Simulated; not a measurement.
Results of a calculation; reference values are marked as such.
The palladium ion Pd+, configuration [Kr] 4d9. Level of theory: Dirac Kohn-Sham, PBE, spin-unpolarised, spherical densities, finite nucleus; open shells fill j = l - 1/2 first; Fermi nuclear charge, rms radius 4.5318 fm (a radial shooting solver on a logarithmic mesh with Libxc functionals).

X-ray form factor f0, the Fourier transform of the density (f0(0) = 45):

sin(theta)/lambda (1/angstrom),f0 (electrons)
0.05,44.351
0.1,42.564
0.15,40.027
0.2,37.158
0.25,34.278
0.3,31.581
0.4,27.049
0.5,23.681
0.6,21.206
0.8,17.697
1,14.880
1.25,11.765
1.5,9.290
2,6.462

The calculation behind this took 0.12 s (wall time) on one thread (processor not recorded).
